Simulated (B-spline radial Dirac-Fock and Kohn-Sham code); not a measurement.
Model: a relativistic independent-particle model: LDA orbitals of the hole state, radiative multipoles to third order, Auger rates from the Coulomb interaction with a continuum orbital, Dirac-Fock energies. Program: a radial finite-basis atomic code. Free neutral atoms.

Task: Order these holes by natural width, smallest first.
A. Zn L3 (2p3/2)
B. Sb L2 (2p1/2)
C. Pb K (1s)
D. Db M4 (3d3/2)
E. Al K (1s)

Result: E (0.398 eV), A (0.705 eV), B (2.76 eV), D (5.58 eV), C (58.6 eV).

Values without a named source are computed, but for edge energies of neutral atoms, which are taken from tables.
